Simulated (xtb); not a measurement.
H4Cl2Ga2, quintet, geometry from GFN2-xTB of the parent state (such geometries of metal compounds can be far from the true shape) (a higher spin typed on purpose: for a closed-shell molecule this is an excited state).

Input for xtb:
```
$ xtb mol.xyz --gfn 2 --chrg 0 --uhf 4 --json

# file mol.xyz
8

Ga     1.62823657    -0.00036329    -0.00619101
Ga    -1.62823657     0.00036329     0.00619101
Cl     0.00032830     1.60113949    -0.00761274
H      2.36593194     0.00596088     1.35574437
H      2.35555095    -0.00701433    -1.37369677
Cl    -0.00032830    -1.60113949     0.00761274
H     -2.35555095     0.00701433     1.37369677
H     -2.36593194    -0.00596088    -1.35574437
```

Q: Predict the total energy from GFN2-xTB (xtb).

A: -13.1236 Eh

Q: What dipole moment does GFN2-xTB give?

A: 0.00 D

Q: Give the partial charges in atom order at the level GFN2-xTB.

A: Ga1 -0.34, Ga2 -0.34, Cl3 0.08, H4 0.13, H5 0.13, Cl6 0.08, H7 0.13, H8 0.13
